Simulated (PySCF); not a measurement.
Isomers of C4H12OSi2, one GFN2-xTB conformer each. Single-point energies are computed at PBE0/pcSseg-1 (PySCF, gas phase, no added dispersion term), electronic only.

```
                       SMILES  GFN2-xTB relative energy (kcal/mol)
     CC[SiH2]O[C@@H]1C[SiH2]1                                 66.1
           C=CCC[SiH2][SiH2]O                                 59.5
         O=C(C[SiH3])CC[SiH3]                                 63.9
CO[C@H]1[SiH2][C@H](C)[SiH2]1                                 95.0
         CC[Si@@H]1CC[SiH2]O1                                  5.5
          [SiH3]C[SiH2]C1COC1                                 87.2
           CCO[SiH]1C[SiH2]C1                                 56.1
       CC(=O)CC([SiH3])[SiH3]                                 69.0
          [SiH3]O[SiH2]C1CCC1                                  0.0
           C=C[SiH2][SiH2]COC                                106.8
```

Conformers: `[CH3:1][CH2:2][SiH2:3][O:4][C@@H:5]1[CH2:6][SiH2:7]1` with C1–C2–Si3–O4 -177°, C2–Si3–O4–C5 -177°, Si3–O4–C5–C6 -164°; `[CH2:1]=[CH:2][CH2:3][CH2:4][SiH2:5][SiH2:6][OH:7]` with C1–C2–C3–C4 -115°, C2–C3–C4–Si5 -178°, C3–C4–Si5–Si6 64°, C4–Si5–Si6–O7 -71°, Si5–Si6–O7–H -177°; `[O:1]=[C:2]([CH2:3][SiH3:4])[CH2:5][CH2:6][SiH3:7]` with O1–C2–C3–Si4 87°, O1–C2–C5–C6 -29°, C2–C5–C6–Si7 45°; `[CH3:1][O:2][C@H:3]1[SiH2:4][C@H:5]([CH3:6])[SiH2:7]1` with C1–O2–C3–Si4 179°; `[CH3:1][CH2:2][Si@@H:3]1[CH2:4][CH2:5][SiH2:6][O:7]1` with C1–C2–Si3–C4 -67°, C2–Si3–C4–C5 -142°, Si3–C4–C5–Si6 30°, C4–C5–Si6–O7 -23°, C5–Si6–O7–Si3 5°; `[SiH3:1][CH2:2][SiH2:3][CH:4]1[CH2:5][O:6][CH2:7]1` with Si1–C2–Si3–C4 -57°, C2–Si3–C4–C5 -166°; `[CH3:1][CH2:2][O:3][SiH:4]1[CH2:5][SiH2:6][CH2:7]1` with C1–C2–O3–Si4 -178°, C2–O3–Si4–C5 -76°; `[CH3:1][C:2](=[O:3])[CH2:4][CH:5]([SiH3:6])[SiH3:7]` with C1–C2–C4–C5 156°, C2–C4–C5–Si6 45°; `[SiH3:1][O:2][SiH2:3][CH:4]1[CH2:5][CH2:6][CH2:7]1` with Si1–O2–Si3–C4 -4°, O2–Si3–C4–C5 171°, Si3–C4–C5–C6 -104°, C4–C5–C6–C7 -13°, C5–C6–C7–C4 13°, Si3–C4–C7–C6 104°; `[CH2:1]=[CH:2][SiH2:3][SiH2:4][CH2:5][O:6][CH3:7]` with C1–C2–Si3–Si4 97°, C2–Si3–Si4–C5 -50°, Si3–Si4–C5–O6 -39°, Si4–C5–O6–C7 179°.

Task: What does PBE0/pcSseg-1 give for the same structures?

Result: 
```json
{"SMILES": "CC[Si@@H]1CC[SiH2]O1", "PBE0/pcSseg-1 E (Eh)": "-813.37951", "PBE0/pcSseg-1 (kcal/mol)": "0.0", "GFN2-xTB (kcal/mol)": "5.5", "point group": "C1"}
{"SMILES": "CCO[SiH]1C[SiH2]C1", "PBE0/pcSseg-1 E (Eh)": "-813.32551", "PBE0/pcSseg-1 (kcal/mol)": "33.9", "GFN2-xTB (kcal/mol)": "56.1", "point group": "C1"}
{"SMILES": "[SiH3]O[SiH2]C1CCC1", "PBE0/pcSseg-1 E (Eh)": "-813.32410", "PBE0/pcSseg-1 (kcal/mol)": "34.8", "GFN2-xTB (kcal/mol)": "0.0", "point group": "C1"}
{"SMILES": "C=CCC[SiH2][SiH2]O", "PBE0/pcSseg-1 E (Eh)": "-813.29110", "PBE0/pcSseg-1 (kcal/mol)": "55.5", "GFN2-xTB (kcal/mol)": "59.5", "point group": "C1"}
{"SMILES": "CC(=O)CC([SiH3])[SiH3]", "PBE0/pcSseg-1 E (Eh)": "-813.27461", "PBE0/pcSseg-1 (kcal/mol)": "65.8", "GFN2-xTB (kcal/mol)": "69.0", "point group": "C1"}
{"SMILES": "O=C(C[SiH3])CC[SiH3]", "PBE0/pcSseg-1 E (Eh)": "-813.27359", "PBE0/pcSseg-1 (kcal/mol)": "66.5", "GFN2-xTB (kcal/mol)": "63.9", "point group": "C1"}
{"SMILES": "CC[SiH2]O[C@@H]1C[SiH2]1", "PBE0/pcSseg-1 E (Eh)": "-813.26183", "PBE0/pcSseg-1 (kcal/mol)": "73.8", "GFN2-xTB (kcal/mol)": "66.1", "point group": "C1"}
{"SMILES": "CO[C@H]1[SiH2][C@H](C)[SiH2]1", "PBE0/pcSseg-1 E (Eh)": "-813.24377", "PBE0/pcSseg-1 (kcal/mol)": "85.2", "GFN2-xTB (kcal/mol)": "95.0", "point group": "C1"}
{"SMILES": "[SiH3]C[SiH2]C1COC1", "PBE0/pcSseg-1 E (Eh)": "-813.24320", "PBE0/pcSseg-1 (kcal/mol)": "85.5", "GFN2-xTB (kcal/mol)": "87.2", "point group": "C1"}
{"SMILES": "C=C[SiH2][SiH2]COC", "PBE0/pcSseg-1 E (Eh)": "-813.23226", "PBE0/pcSseg-1 (kcal/mol)": "92.4", "GFN2-xTB (kcal/mol)": "106.8", "point group": "C1"}
```

GFN2-xTB puts [SiH3]O[SiH2]C1CCC1 lowest instead; measured from each level's own lowest isomer, the values differ by up to 34.8 kcal/mol ([SiH3]O[SiH2]C1CCC1: 0.0 against 34.8). As drawn, the lowest has an Si–O bond, which the highest lacks; the highest has an Si–Si bond and a C=C bond outside aromatic rings, which the lowest lacks. Neighbours under 2.5 kcal/mol apart (CCO[SiH]1C[SiH2]C1 and [SiH3]O[SiH2]C1CCC1; CC(=O)CC([SiH3])[SiH3] and O=C(C[SiH3])CC[SiH3]; CO[C@H]1[SiH2][C@H](C)[SiH2]1 and [SiH3]C[SiH2]C1COC1) can change places with a better method, another conformer or zero-point energy.

Task: Which frontier levels, dipoles and rotational constants go with these structures?

Result: 
```
                       SMILES  HOMO (eV, PBE0/pcSseg-1)  LUMO (eV)  dipole (D)       A, B, C (MHz)
         CC[Si@@H]1CC[SiH2]O1                     -7.97       0.63        1.55   3815, 1090, 930.7
           CCO[SiH]1C[SiH2]C1                     -7.58       0.42        1.29  4146, 850.2, 832.0
          [SiH3]O[SiH2]C1CCC1                     -7.69       0.29        0.98  4006, 861.9, 769.3
           C=CCC[SiH2][SiH2]O                     -7.34      -0.25        1.27  3060, 758.9, 654.9
       CC(=O)CC([SiH3])[SiH3]                     -7.53      -0.82        3.65   2587, 1125, 820.3
         O=C(C[SiH3])CC[SiH3]                     -7.42      -0.90        4.09  3697, 853.8, 823.2
     CC[SiH2]O[C@@H]1C[SiH2]1                     -6.42       0.27        0.39  5445, 662.7, 654.9
CO[C@H]1[SiH2][C@H](C)[SiH2]1                     -6.70      -0.19        0.88   3167, 1187, 931.2
          [SiH3]C[SiH2]C1COC1                     -7.04       0.43        1.80  3491, 843.8, 773.5
           C=C[SiH2][SiH2]COC                     -7.47      -0.43        1.96   1825, 1372, 900.1
```

Timing: 10 timed runs behind this (PBE0/pcSseg-1 NMR shielding; inputs of 19 atoms) took 27 s to 2 min of wall time each (median 61 s), on one thread of various Arm Neoverse and Intel Xeon processors (where recorded). Some hosts were shared with other jobs.
